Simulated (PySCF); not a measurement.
C₆H₁₄B, charge +1, singlet, geometry from GFN2-xTB (a state made from the parent by changing its charge). Base run: PBE/STO-3G (PySCF).

The PySCF input:
```python
from pyscf import gto, scf, dft

mol = gto.Mole()
mol.atom = '''
    C    -2.326163   -1.088609    0.556345
    C    -1.343630   -0.703060   -0.432386
    B     0.051465   -0.224268   -0.220943
    C     0.358497    1.326896   -0.030411
    C    -0.807596    2.285145    0.158131
    C     1.299286   -1.217948   -0.216442
    C     2.677526   -0.616039   -0.007341
    H    -1.943501   -1.107427    1.572863
    H    -3.181056   -0.402277    0.491524
    H    -2.771478   -2.054093    0.290823
    H    -1.713250   -0.727061   -1.456927
    H     0.928985    1.613540   -0.919998
    H     1.051393    1.425368    0.808772
    H    -1.473780    2.285070   -0.700488
    H    -0.419380    3.294614    0.280597
    H    -1.381921    2.044769    1.049081
    H     1.280509   -1.757653   -1.167251
    H     1.108997   -1.969403    0.555073
    H     3.420284   -1.410763   -0.055226
    H     2.767334   -0.141698    0.966241
    H     2.922013    0.110048   -0.777746
'''
mol.basis = 'sto-3g'
mol.charge = 1
mol.spin = 0
mol.verbose = 4
mol.build()

mf = dft.RKS(mol)
mf.xc = 'pbe'
mf.kernel()
```

Variants of this job, named by their change:

```
change                                           ΔE vs base (mEh)  fitting functions
-----------------------------------------------  ----------------  -----------------
base                                                        0.000                  -
auxbasis = cc-pvtz-ri                                      -2.126                987
auxbasis = autoaux                                        -12.912                560
auxbasis = def2-universal-jfit                             -3.086                497
auxbasis = cc-pvtz-jkfit                                   -0.270                973
auxbasis = cc-pvdz-jkfit                                   -0.367                812
auxbasis = default (with mf = mf.density_fit())            -2.139                777
auxbasis = even-tempered beta=1.6                         -12.133                588
auxbasis = def2-universal-jkfit                            -2.139                777
auxbasis = cc-pvqz-jkfit                                   -0.159               1456
```

A fitting set is made for a task (jfit for Coulomb, jkfit for Coulomb and exchange, ri for correlation) and for a family of orbital bases.
